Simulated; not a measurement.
Cost and result up the ladder for NiH2(CO)2 (C₂H₂NiO₂) (7 atoms). The state is a singlet with charge 0. Geometry: PBE0-D4/def2-SVP.

```xyz
7

C    -1.445   -0.224    0.737
C     1.527   -0.491    0.328
Ni   -0.017    0.148   -0.220
O    -2.323   -0.508    1.410
O     2.489   -0.941    0.748
H     0.312    0.970   -1.560
H    -0.543    1.047   -1.443
```

The program on 2 threads of Arm Neoverse V1 on a shared host. Times are rough, and most runs start from the orbitals of an earlier one. No level here is sound enough to serve as a yardstick. Binding counts from free atoms at the same level (C triplet, Ni triplet, O triplet, H doublet; other spins of the atoms weren't run), without zero-point energy or a counterpoise term.

In the singlet, H6 and H7 lie 0.87 Å apart (atoms count from 1), so H2 has formed as a molecule. No other spin state of charge 0 was run.

Run but left out: HF/STO-3G (restricted singlet, unstable in another Hartree–Fock run and untested here); MP2/def2-TZVP, CCSD(T)/def2-SVP (restricted singlet, unstable towards broken spin symmetry).

| level | functions | binding energy per atom (eV) | remarks |
| --- | --- | --- | --- |
| PBE0-D4/def2-TZVP | 181 | 4.38 | restricted SCF unstable in HF |
| PBE0-D4/def2-SVP | 97 | 4.45 | restricted SCF unstable in HF |
| PBE-D4/def2-TZVP (with forces) | 181 | 4.78 | restricted SCF unstable in HF |
| B97M-V/def2-TZVP | 181 | 4.45 | restricted SCF unstable in HF |
| revPBE-D4/def2-TZVP | 181 | 4.60 | restricted SCF unstable in HF |
| PBE-D4/def2-SVP | 97 | 4.91 | restricted SCF unstable in HF |
| LDA (SPW92)/def2-TZVP | 181 | 5.46 | restricted SCF unstable in HF |
| r2SCAN-D4/def2-TZVP | 181 | 4.58 | restricted SCF unstable in HF |

**Question.** Estimate how long each takes.

**Answer.** LDA (SPW92)/def2-TZVP 1.4 s; PBE-D4/def2-SVP 1.4 s; PBE0-D4/def2-SVP 1.9 s; revPBE-D4/def2-TZVP 2.5 s; PBE-D4/def2-TZVP (with forces) 3.2 s; PBE0-D4/def2-TZVP 3.7 s; r2SCAN-D4/def2-TZVP 5.5 s; B97M-V/def2-TZVP 12 s. On shared hardware such times vary by a factor of up to 3.
